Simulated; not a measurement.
The structure below was handed to an optimiser as a first guess. ZrH3, start shape: trigonal planar.

```xyz
4

Zr     0.0000     0.0000     0.0000
H      2.0613     0.0000     0.0000
H     -1.0306     1.7851     0.0000
H     -1.0306    -1.7851     0.0000
```
Charge 0, spin multiplicity 2.

**Question.** Does this structure survive relaxation with PBE-D3(BJ)/def2-TZVP with def2 ECPs, unrestricted, and what comes out?

**Answer.** After 3 energy evaluations the energy has fallen by 10.8 kcal/mol and the intended bonds are there, in a shape that is trigonal planar. The end point (D3h): first-order saddle, 241i cm⁻¹. The lowest imaginary mode moves mainly H2, H3, H4. The symmetry of the start probably held the run here.
Pushed off the saddle, the structure relaxes by a further 0.52 kcal/mol and now the bonds are those of the previous point, in a shape that is pyramidal, angles summing to 347° (now against before: another conformation or arrangement). The end point (C3v): minimum.

Final distances Zr1–H2 1.859 Å, Zr1–H3 1.859 Å, Zr1–H4 1.859 Å; angles at Zr1 116, 116, 116°.

At the end point <S²> = 0.75. Spin–orbit coupling is left out, which matters for heavy atoms. The multiplicity was held at 2; other spin states were not compared, and one may lie lower. Bonds are judged by distance (1.2 times the sum of covalent radii, 1.32 for bridging hydrogen, 1.5 where pieces are held stiffly; atoms across a flat four-ring of two O, N, S or halogen bridges, and doubly bridged s-block atoms, are not joined).
